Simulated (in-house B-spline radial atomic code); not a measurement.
Orbital energies and mean radii along the 10-electron series, configuration [He] 2s2 2p6. The effective charge is n√(-2ε), a non-relativistic measure. Computed with a B-spline radial code for spherical atoms: Dirac-Hartree-Fock, average of the configuration, finite nuclei.

| ion | Z | energy of 2s1/2 (Eh) | mean radius of 2s1/2 (bohr) | energy of 2p3/2 (Eh) | mean radius of 2p3/2 (bohr) | energy of 1s1/2 (Eh) | mean radius of 1s1/2 (bohr) | effective charge of 2s1/2 |
| --- | --- | --- | --- | --- | --- | --- | --- | --- |
| Ac79+ | 89 | -1012.12 | 0.058564 | -864.7 | 0.056974 | -4247.28 | 0.014317 | 89.983 |
| Th80+ | 90 | -1041.07 | 0.057602 | -886.27 | 0.056257 | -4360.71 | 0.014089 | 91.261 |
| Pa81+ | 91 | -1070.69 | 0.056654 | -908.13 | 0.055556 | -4476.63 | 0.013864 | 92.55 |
| U82+ | 92 | -1100.89 | 0.055727 | -930.28 | 0.054871 | -4594.41 | 0.013643 | 93.846 |
| Np83+ | 93 | ? | ? | ? | ? | ? | ? | ? |
| Pu84+ | 94 | -1163.38 | 0.053915 | -975.42 | 0.053544 | -4837.4 | 0.013212 | 96.473 |
| Am85+ | 95 | -1195.66 | 0.053032 | -998.42 | 0.052901 | -4962.51 | 0.013001 | 97.802 |
| Cm86+ | 96 | -1228.72 | 0.05216 | -1021.71 | 0.052272 | -5090.36 | 0.012793 | 99.145 |
| Bk87+ | 97 | -1262.48 | 0.051304 | -1045.28 | 0.051656 | -5220.55 | 0.012588 | 100.5 |
| Cf88+ | 98 | -1296.99 | 0.050461 | -1069.15 | 0.051053 | -5353.28 | 0.012386 | 101.86 |
| Es89+ | 99 | ? | ? | ? | ? | ? | ? | ? |
| Fm90+ | 100 | ? | ? | ? | ? | ? | ? | ? |
| Md91+ | 101 | -1405.38 | 0.048007 | -1142.49 | 0.049314 | -5767.96 | 0.011798 | 106.03 |

(1) Fill in the row of Np83+.

(2) Fill in the row of Es89+.

(3) Fill in the row of Fm90+.

(4) How does the screening of 2s1/2 change?

Answers

(1) energy of 2s1/2 (Eh): -1131.84; mean radius of 2s1/2 (bohr): 0.054811; energy of 2p3/2 (Eh): -952.7; mean radius of 2p3/2 (bohr): 0.0542; energy of 1s1/2 (Eh): -4714.98; mean radius of 1s1/2 (bohr): 0.013425; effective charge of 2s1/2: 95.156.

(2) energy of 2s1/2 (Eh): -1332.3; mean radius of 2s1/2 (bohr): 0.049631; energy of 2p3/2 (Eh): -1093.3; mean radius of 2p3/2 (bohr): 0.050461; energy of 1s1/2 (Eh): -5488.76; mean radius of 1s1/2 (bohr): 0.012187; effective charge of 2s1/2: 103.24.

(3) energy of 2s1/2 (Eh): -1368.41; mean radius of 2s1/2 (bohr): 0.048814; energy of 2p3/2 (Eh): -1117.75; mean radius of 2p3/2 (bohr): 0.049882; energy of 1s1/2 (Eh): -5626.9; mean radius of 1s1/2 (bohr): 0.011991; effective charge of 2s1/2: 104.63.

(4) Z less the effective charge goes from -0.98 at Z = 89 to -5.03 at Z = 101; as the effective charge is taken from the energy by the non-relativistic formula, relativistic binding enters this too.

Cost: 13 timed runs behind this took 0.29 to 0.61 s of wall time each (median 0.34 s), on one thread (processor not recorded).
